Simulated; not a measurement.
Reactions of `CC(C)C=N`.

Calculated with an electronic-structure code (gas phase, PBE0-D4/def2-TZVP geometries, no zero-point term in ΔE). CCSD(T)/CBS is the MP2 limit (def2-TZVPP, def2-QZVPP) plus CCSD(T) − MP2 in def2-TZVPP, frozen cores. This one scheme is used for every species. Functionals use def2-TZVPP. B3LYP here is the variant with VWN-RPA as its local correlation; programs differ in this. Each species was taken in one conformer, which may not be the lowest.

```tsv
reaction	B3LYP-D4 (kcal/mol)	MP2/CBS(def2) (kcal/mol)	B2PLYP (kcal/mol)	ωB97X-V (kcal/mol)	CCSD(T)/CBS(def2) (kcal/mol)
`CC(C)C=N` + H–F → `CC(F)C=N` + CH₄	2.8	9.9	3.3	3.3	7.3
`CC(C)C=N` + `NBCl` → `N=CNBCl` + propane	2.4	5.1	3.1	3.8	5.1
`CC(C)C=N` → `C=C(C)CN`	4.7	4.7	5.2	5.9	5.1
`CC(C)C=N` + `NB(F)Cl` → `CC(C)NB(F)Cl` + `C=N`	9.3	10.6	9.9	9.6	9.7
`CC(C)C=N` + HCl → `CC(Cl)C=N` + CH₄	0.4	1.6	0.7	1.5	2.0
```

Largest T1 diagnostic: 0.013, for `N=CNBCl`.

Wall times of runs on species here: PBE0-D4/def2-TZVP vibrational analysis (8 runs), 1.2 s to 3 min each. They ran on 2 threads of Arm Neoverse V1 (where recorded). Some shared hosts; development build.
